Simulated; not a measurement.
Values are calculated unless marked as measured or tabulated.
Task: Coulomb parameter of the 6d shell of the dubnium ion Db2+ in the model configuration [Rn] 5f14 6d1 7s1 7p1, as a second difference U = [E(n + 0.5) + E(n - 0.5) - 2 E(n)] / (0.5)^2 with all orbitals relaxed. "Bare": the charge of the atom changes with n. "Screened": the 7p shell takes up the change at fixed total charge, which measures U(6d,6d) + U(7p,7p) - 2 U(6d,7p). Code: a radial shooting solver on a logarithmic mesh with Libxc functionals. Model: scalar-relativistic Kohn-Sham, BLYP, spin-unpolarised, spherical densities, finite nucleus; Fermi nuclear charge, rms radius 5.96 fm (estimated from 0.836 A^(1/3) + 0.57 fm). Estimate both.

Result: U(bare) = 9.747 eV, U(screened by 7p) = 1.387 eV, against the Slater integral F0(6d,6d) = 11.762 eV with frozen orbitals.

Run times: 5 timed runs behind this needed 0.2 to 0.22 s of wall time each (median 0.21 s), on one thread (processor not recorded).
